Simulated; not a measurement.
Correlation energies of CH$_{5}$GaSSe, SMILES `S[CH]([GaH2])[SeH]` by basis set

| atom | x (Å) | y (Å) | z (Å) |
| --- | --- | --- | --- |
| S1 | 0.0425 | 1.7391 | -0.4308 |
| C2 | -0.0753 | 0.3454 | 0.7846 |
| Ga3 | 1.1487 | -0.6229 | -0.4319 |
| Se4 | -1.8508 | -0.2405 | 1.2425 |
| H5 | -0.8590 | 1.2569 | -1.3017 |
| H6 | 0.3937 | 0.7279 | 1.6896 |
| H7 | 2.6850 | -0.4983 | -0.1959 |
| H8 | 0.4302 | -1.4113 | -1.5772 |
| H9 | -1.9150 | -1.2964 | 0.2208 |

Charge 0, multiplicity 1. Correlated methods include outer-core shells of Ga, Se, which these sets cover unevenly. Scalar relativity is left out up to krypton. All single points use the PBE0-D4/def2-TZVP geometry. It is one conformer, not always the lowest. Frozen core, restricted reference.

| basis | HF (Eh) | MP2 corr. |
| --- | --- | --- |
| def2-SVP | -4760.66509 | -0.73566 |
| def2-TZVPP | -4761.39519 | -0.86878 |
| def2-QZVPP | -4761.49618 | -1.44666 |

Question: Estimate the CCSD correlation energy and the (T) correction in each basis where they were run (hartree).

Answer: 
| basis | CCSD corr. | (T) |
| --- | --- | --- |
| def2-SVP | -0.76410 | -0.02530 |
| def2-TZVPP | -0.90004 | -0.03987 |

Wall-clock times of runs on this molecule (9 atoms): PBE0-D4/def2-SVP single point, 1.8 s; PBE0-D4/def2-QZVPP single point, 14 s; MP2/def2-QZVPP single point, 30 s; PBE0-D4/def2-TZVP vibrational analysis, 3.4 min. They ran on 4 threads of Arm Neoverse V1. The hosts were shared with other jobs. The program was a development build.
